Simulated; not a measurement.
BFH2 (SMILES BF), charge 0, multiplicity 1, relaxed at each level with the program; harmonic frequencies from differences of analytic forces, average atomic masses, frozen cores in CCSD(T).

Question: Give the equilibrium geometry, the harmonic frequencies and the zero-point energy at PBE/def2-TZVPP.

Answer: 
(charge 0, multiplicity 1):
```xyz
4

B     -0.6497     0.1134     0.1431
F      0.6298    -0.1099    -0.1387
H     -1.1471     1.1229    -0.2831
H     -1.2267    -0.7087     0.8061
```
Frequencies (cm⁻¹): 988, 1047, 1143, 1313, 2510, 2615. Zero-point energy 13.75 kcal/mol.

Question: Give the equilibrium geometry, the harmonic frequencies and the zero-point energy at CCSD(T)/cc-pVTZ.

Answer: 
(charge 0, multiplicity 1):
```xyz
4

B     -0.647     0.113     0.143
F      0.624    -0.109    -0.137
H     -1.146     1.112    -0.277
H     -1.225    -0.698     0.799
```
Frequencies (cm⁻¹): 1040, 1101, 1196, 1379, 2598, 2697. Zero-point energy 14.31 kcal/mol.
